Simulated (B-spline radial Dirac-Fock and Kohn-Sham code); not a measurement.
**Atomic SCF run for U⁷⁺**

ΔSCF core binding energies without Breit or QED terms, calculated with a radial B-spline solver.

Input (task.json):

```json
{"items": [{"Z": 92, "q": 7, "cfg": [[1, 0, 2], [2, 0, 2], [2, 1, 6], [3, 0, 2], [3, 1, 6], [3, 2, 10], [4, 0, 2], [4, 1, 6], [4, 2, 10], [4, 3, 14], [5, 0, 2], [5, 1, 6], [5, 2, 10], [6, 0, 2], [6, 1, 5]], "A": 238, "rrms": 5.8571, "do": "settings", "holes": ["K", "L3", "M5"],
  "settings": [{"rel": "dirac", "method": "b88,lyp", "nuc": "fermi", "radius_factor": 1.0, "rmax": 45.0, "h": 0.3, "order": 8, "points": 10, "c_factor": 1.0, "maxit": 60, "damp": 0.5, "ndamp": 3, "tol": 1e-08}]}]}
```

Command: `python xray2_run.py task.json out`

Ground-state iterations:

```
iter   energy (Ha)        error
   1   -28043.09606444  3.88e+00
   2   -28053.26217109  5.49e-01
   3   -28055.97006088  1.45e-01
   4   -28056.13712593  4.12e-02
   5   -28056.15281588  1.71e-02
   6   -28056.15522810  2.48e-03
   7   -28056.15528000  9.40e-04
   8   -28056.15528650  6.80e-06
   9   -28056.15528651  3.91e-07
```

The ground state converged in 9 iterations, with total energy -28056.15529 Ha, virial ratio 1.81772 and highest orbital energy -96.11 eV. ΔSCF binding energies: K (1s) 116523.5 eV, L3 (2p3/2) 17273.2 eV, M5 (3d5/2) 3636.2 eV.
